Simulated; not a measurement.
Input:

Input:
```yaml
crystal:
  periodic: [false, false, false]
  atoms:
    - {symbol: Si, position_ang: [-1.11042029, -0.08949484, 0.26156597]}
    - {symbol: P, position_ang: [1.07640026, 0.11080290, -0.26180823]}
    - {symbol: H, position_ang: [-1.90868884, 0.17960327, -0.96650155]}
    - {symbol: H, position_ang: [-1.44256787, 0.94929489, 1.27566173]}
    - {symbol: H, position_ang: [1.17425847, -1.10142406, -0.99033351]}
    - {symbol: H, position_ang: [1.57687840, -0.43658982, 0.94637320]}
basis:
  gaussian:
    orbitals: def2-TZVP
hamiltonian:
  xc: {name: SVWN5}
magnetization: {spin_polarized: true, initial_magnetization: 1}
relax: {f_tol: 0.003, max_steps: 100}
```

What final total energy does it print?

-630.76128 Eh (SVWN5/def2-TZVP). The basis has 98 functions.

It need not be the lowest isomer of its formula.
